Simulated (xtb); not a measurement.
The xtb input:
```
$ xtb mol.xyz --gfn 2 --uhf 1 --opt vtight --json

# file mol.xyz
4

F     -0.85966724    -1.06946394    -0.06771236
C     -0.25463764     0.02899631     0.33699807
F     -0.82113120     1.11492104    -0.09416201
I      1.84644243    -0.03142348    -0.01026783
```

Estimate the total energy at the end of the optimisation that GFN2-xTB in xtb 6.7.1 returns for this input.

-15.3305 Eh

What is the computed dipole moment (GFN2-xTB)?

0.44 D
